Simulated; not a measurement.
Relaxation of [Au(CO)]+ (multiplicity 1; pre-relaxed with r2SCANh/def2-TZVP with def2 ECPs). Method: frozen-core CCSD(T)/def2-TZVP with def2 ECPs, restricted as run.

Input:
```yaml
crystal:
  periodic: [false, false, false]
  atoms:
    - { symbol: Au, position_ang: [-1.067128, -0.871721, -0.889379] }
    - { symbol: O, position_ang: [0.89672, 0.731935, 0.747148] }
    - { symbol: C, position_ang: [0.170409, 0.139886, 0.142231] }
basis:
  gaussian: { orbitals: def2-TZVP }
correlation:
  method: ccsd_t
scf:
  omitted_lower_state_checks: [cluster_reference, increment]
total_charge: 1
magnetization:
  spin_polarized: false
relax:
  f_tol: 0.004
  max_steps: 150
  escape_saddle: false
```

Output:

```
[...]
perturbative tasks: 2002 of 2860
perturbative tasks: 2145 of 2860
perturbative tasks: 2288 of 2860
perturbative tasks: 2431 of 2860
perturbative tasks: 2574 of 2860
perturbative tasks: 2717 of 2860
perturbative correction -0.78123805 eV, -0.0287099687 hartree
the calculation of the forces begins
relax step   2: F+E_penalty+E_count = -6750.43581769 eV  Δ(F+E_penalty+E_count) = -9.713e-3 eV  max|allowed force component| = 1.599e-1 eV/Å  Δτ_max = 0.0134 Å  (45 SCF iters, accepted)
these checks for a lower state are left out or cut short: starts, cluster_reference, orbital_swaps, neighbouring_geometries, increment
integrals: 0.11 GiB planned
848 factors; integrals over basis functions are off by at most 3.1e-4 eV
mean field: 0.20 GiB planned
mean field -6729.83896343 eV, -247.3170202573 hartree, gradient 7.0e-6 eV, S^2 0.000000; 0 other end points of the search recorded, 0 dependent functions left out
2 core orbitals not correlated
reference -6729.83896343 eV, -247.3170202573 hartree; 14, 14 occupied and 86, 86 virtual orbitals, 848 factors
densities: 0.68 GiB planned
second order -20.67848747 eV of doubles, -0.00000000 eV of singles
coupled cluster: 0.48 GiB planned
cycle   1  -18.97799680 eV  change     1.7e0 eV  update   1.4e-1  0.26 s
cycle   2  -19.69722780 eV  change   -7.2e-1 eV  update   4.8e-2  0.26 s
cycle   3  -19.84684961 eV  change   -1.5e-1 eV  update   2.6e-2  0.29 s
cycle   4  -19.82575205 eV  change    2.1e-2 eV  update   1.2e-2  0.30 s
cycle   5  -19.81499658 eV  change    1.1e-2 eV  update   6.1e-3  0.30 s
cycle   6  -19.82069620 eV  change   -5.7e-3 eV  update   2.8e-3  0.28 s
cycle   7  -19.82096704 eV  change   -2.7e-4 eV  update   1.3e-3  0.30 s
cycle   8  -19.81953009 eV  change    1.4e-3 eV  update   3.9e-4  0.28 s
cycle   9  -19.81980352 eV  change   -2.7e-4 eV  update   1.7e-4  0.27 s
cycle  10  -19.81984445 eV  change   -4.1e-5 eV  update   6.6e-5  0.23 s
cycle  11  -19.81979611 eV  change    4.8e-5 eV  update   2.5e-5  0.25 s
cycle  12  -19.81984186 eV  change   -4.6e-5 eV  update   9.2e-6  0.24 s
cycle  13  -19.81983785 eV  change    4.0e-6 eV  update   2.7e-6  0.25 s
perturbative tasks: 0 of 2860
perturbative tasks: 143 of 2860
perturbative tasks: 286 of 2860
perturbative tasks: 429 of 2860
perturbative tasks: 572 of 2860
perturbative tasks: 715 of 2860
perturbative tasks: 858 of 2860
perturbative tasks: 1001 of 2860
perturbative tasks: 1144 of 2860
perturbative tasks: 1287 of 2860
perturbative tasks: 1430 of 2860
perturbative tasks: 1573 of 2860
perturbative tasks: 1716 of 2860
perturbative tasks: 1859 of 2860
perturbative tasks: 2002 of 2860
perturbative tasks: 2145 of 2860
perturbative tasks: 2288 of 2860
perturbative tasks: 2431 of 2860
perturbative tasks: 2574 of 2860
perturbative tasks: 2717 of 2860
perturbative correction -0.77830806 eV, -0.0286022937 hartree
the calculation of the forces begins
mean field evaluation 32: about -6729.8380 eV, gradient 1.9e-2 eV
relax step   3: F+E_penalty+E_count = -6750.43710934 eV  Δ(F+E_penalty+E_count) = -1.292e-3 eV  max|allowed force component| = 3.337e-2 eV/Å  Δτ_max = 0.0076 Å  (39 SCF iters, accepted)
these checks for a lower state are left out or cut short: starts, cluster_reference, orbital_swaps, neighbouring_geometries, increment
integrals: 0.11 GiB planned
848 factors; integrals over basis functions are off by at most 3.1e-4 eV
mean field: 0.20 GiB planned
mean field -6729.84356805 eV, -247.3171894740 hartree, gradient 9.0e-6 eV, S^2 0.000000; 0 other end points of the search recorded, 0 dependent functions left out
2 core orbitals not correlated
reference -6729.84356805 eV, -247.3171894740 hartree; 14, 14 occupied and 86, 86 virtual orbitals, 848 factors
densities: 0.68 GiB planned
second order -20.67264709 eV of doubles, -0.00000000 eV of singles
coupled cluster: 0.48 GiB planned
cycle   1  -18.97488963 eV  change     1.7e0 eV  update   1.4e-1  0.29 s
cycle   2  -19.69333400 eV  change   -7.2e-1 eV  update   4.8e-2  0.24 s
cycle   3  -19.84282270 eV  change   -1.5e-1 eV  update   2.6e-2  0.25 s
cycle   4  -19.82173754 eV  change    2.1e-2 eV  update   1.2e-2  0.26 s
cycle   5  -19.81101501 eV  change    1.1e-2 eV  update   6.1e-3  0.29 s
cycle   6  -19.81671842 eV  change   -5.7e-3 eV  update   2.8e-3  0.26 s
cycle   7  -19.81698557 eV  change   -2.7e-4 eV  update   1.3e-3  0.27 s
cycle   8  -19.81554894 eV  change    1.4e-3 eV  update   3.9e-4  0.25 s
cycle   9  -19.81582302 eV  change   -2.7e-4 eV  update   1.7e-4  0.26 s
cycle  10  -19.81586372 eV  change   -4.1e-5 eV  update   6.7e-5  0.24 s
cycle  11  -19.81581560 eV  change    4.8e-5 eV  update   2.5e-5  0.25 s
cycle  12  -19.81586192 eV  change   -4.6e-5 eV  update   9.2e-6  0.26 s
cycle  13  -19.81585778 eV  change    4.1e-6 eV  update   2.7e-6  0.28 s
perturbative tasks: 0 of 2860
perturbative tasks: 143 of 2860
perturbative tasks: 286 of 2860
perturbative tasks: 429 of 2860
perturbative tasks: 572 of 2860
perturbative tasks: 715 of 2860
perturbative tasks: 858 of 2860
perturbative tasks: 1001 of 2860
perturbative tasks: 1144 of 2860
perturbative tasks: 1287 of 2860
perturbative tasks: 1430 of 2860
perturbative tasks: 1573 of 2860
perturbative tasks: 1716 of 2860
perturbative tasks: 1859 of 2860
perturbative tasks: 2002 of 2860
perturbative tasks: 2145 of 2860
perturbative tasks: 2288 of 2860
perturbative tasks: 2431 of 2860
perturbative tasks: 2574 of 2860
perturbative tasks: 2717 of 2860
perturbative correction -0.77770574 eV, -0.0285801588 hartree
the calculation of the forces begins
relax step   4: F+E_penalty+E_count = -6750.43713157 eV  Δ(F+E_penalty+E_count) = -2.224e-5 eV  max|allowed force component| = 1.283e-3 eV/Å  Δτ_max = 0.0010 Å  (39 SCF iters, accepted)
these checks for a lower state are left out or cut short: cluster_reference, increment
integrals: 0.11 GiB planned
848 factors; integrals over basis functions are off by at most 3.1e-4 eV
mean field: 0.20 GiB planned
mean field -6729.84356805 eV, -247.3171894740 hartree, gradient 9.0e-6 eV, S^2 0.000000; 1 other end points of the search recorded, 0 dependent functions left out
2 core orbitals not correlated
reference -6729.84356805 eV, -247.3171894740 hartree; 14, 14 occupied and 86, 86 virtual orbitals, 848 factors
densities: 0.68 GiB planned
second order -20.67264709 eV of doubles, -0.00000000 eV of singles
coupled cluster: 0.48 GiB planned
cycle   1  -18.97488963 eV  change     1.7e0 eV  update   1.4e-1  0.26 s
cycle   2  -19.69333400 eV  change   -7.2e-1 eV  update   4.8e-2  0.23 s
cycle   3  -19.84282270 eV  change   -1.5e-1 eV  update   2.6e-2  0.24 s
cycle   4  -19.82173754 eV  change    2.1e-2 eV  update   1.2e-2  0.24 s
cycle   5  -19.81101501 eV  change    1.1e-2 eV  update   6.1e-3  0.23 s
cycle   6  -19.81671841 eV  change   -5.7e-3 eV  update   2.8e-3  0.23 s
cycle   7  -19.81698556 eV  change   -2.7e-4 eV  update   1.3e-3  0.22 s
cycle   8  -19.81554894 eV  change    1.4e-3 eV  update   3.9e-4  0.22 s
cycle   9  -19.81582301 eV  change   -2.7e-4 eV  update   1.7e-4  0.22 s
cycle  10  -19.81586376 eV  change   -4.1e-5 eV  update   6.7e-5  0.22 s
cycle  11  -19.81581558 eV  change    4.8e-5 eV  update   2.5e-5  0.22 s
cycle  12  -19.81586188 eV  change   -4.6e-5 eV  update   9.2e-6  0.23 s
cycle  13  -19.81585778 eV  change    4.1e-6 eV  update   2.7e-6  0.23 s
perturbative tasks: 0 of 2860
perturbative tasks: 143 of 2860
perturbative tasks: 286 of 2860
perturbative tasks: 429 of 2860
perturbative tasks: 572 of 2860
perturbative tasks: 715 of 2860
perturbative tasks: 858 of 2860
perturbative tasks: 1001 of 2860
perturbative tasks: 1144 of 2860
perturbative tasks: 1287 of 2860
perturbative tasks: 1430 of 2860
perturbative tasks: 1573 of 2860
perturbative tasks: 1716 of 2860
perturbative tasks: 1859 of 2860
perturbative tasks: 2002 of 2860
perturbative tasks: 2145 of 2860
perturbative tasks: 2288 of 2860
perturbative tasks: 2431 of 2860
perturbative tasks: 2574 of 2860
perturbative tasks: 2717 of 2860
perturbative correction -0.77770573 eV, -0.0285801584 hartree
the calculation of the forces begins
Total energy: -6750.43713157 eV, -248.0739889744 hartree
Atom 0 at    -1.081518    -0.883336    -0.901327 Å, force    -0.000476     0.000167    -0.000218 eV/Å
Atom 1 at     0.906386     0.740080     0.755284 Å, force    -0.000807     0.000296    -0.000365 eV/Å
Atom 2 at     0.175133     0.143356     0.146043 Å, force     0.001283    -0.000463     0.000583 eV/Å
Dipole moment:    -0.003092    -0.002502    -0.002569 e Å
Checks for a lower state left out: cluster_reference, increment
```

Vibrations at the relaxed geometry, end of the output:

```
perturbative tasks: 572 of 2860
perturbative tasks: 715 of 2860
perturbative tasks: 858 of 2860
perturbative tasks: 1001 of 2860
perturbative tasks: 1144 of 2860
perturbative tasks: 1287 of 2860
perturbative tasks: 1430 of 2860
perturbative tasks: 1573 of 2860
perturbative tasks: 1716 of 2860
perturbative tasks: 1859 of 2860
perturbative tasks: 2002 of 2860
perturbative tasks: 2145 of 2860
perturbative tasks: 2288 of 2860
perturbative tasks: 2431 of 2860
perturbative tasks: 2574 of 2860
perturbative tasks: 2717 of 2860
perturbative correction -0.77643738 eV, -0.0285335473 hartree
the calculation of the forces begins
Total energy: -6750.43713063 eV, -248.0739889401 hartree
Atom 0 at    -1.081518    -0.883336    -0.901327 Å, force    -0.000476     0.000166    -0.000218 eV/Å
Atom 1 at     0.906386     0.740080     0.755284 Å, force    -0.000807     0.000296    -0.000365 eV/Å
Atom 2 at     0.175133     0.143356     0.146043 Å, force     0.001283    -0.000463     0.000583 eV/Å
Dipole moment:    -0.003092    -0.002502    -0.002569 e Å
Vibrations: 314.50 314.53 396.43 2257.28 cm⁻¹, zero-point energy 0.203504 eV
Checks for a lower state left out: cluster_reference, increment
```

Outcome: the intended bonds are there; minimum. Frozen orbitals beyond the core potentials: 2. Spin–orbit coupling is left out, which matters for heavy atoms. Bonds are judged by distance (1.2 times the sum of covalent radii, 1.32 for bridging hydrogen, 1.5 where pieces are held stiffly; atoms across a flat four-ring of two O, N, S or halogen bridges, and doubly bridged s-block atoms, are not joined).
